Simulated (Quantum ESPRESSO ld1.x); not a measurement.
The numbers below are computed, except where a source is named.
U, configuration [Rn] 5f3 6d1 7s2. Code: ld1.x of Quantum ESPRESSO 7.5. Model: non-relativistic Kohn-Sham, LDA (Slater exchange, Perdew-Wang correlation), spin-polarised, spherical densities, point nucleus; open shells are filled with parallel spins first; relativity is left out, which matters for an element this heavy.

X-ray form factor f0, the Fourier transform of the density (f0(0) = 92):

| sin(theta)/lambda (1/angstrom) | f0 (electrons) |
|---|---|
| 0.05 | 90.079 |
| 0.1 | 85.895 |
| 0.15 | 81.283 |
| 0.2 | 76.687 |
| 0.25 | 72.235 |
| 0.3 | 68.079 |
| 0.4 | 60.861 |
| 0.5 | 54.815 |
| 0.6 | 49.561 |
| 0.8 | 41.002 |
| 1 | 34.631 |
| 1.25 | 28.463 |
| 1.5 | 23.430 |
| 2 | 16.653 |

The run behind this took 1.7 s on one thread (processor not recorded).
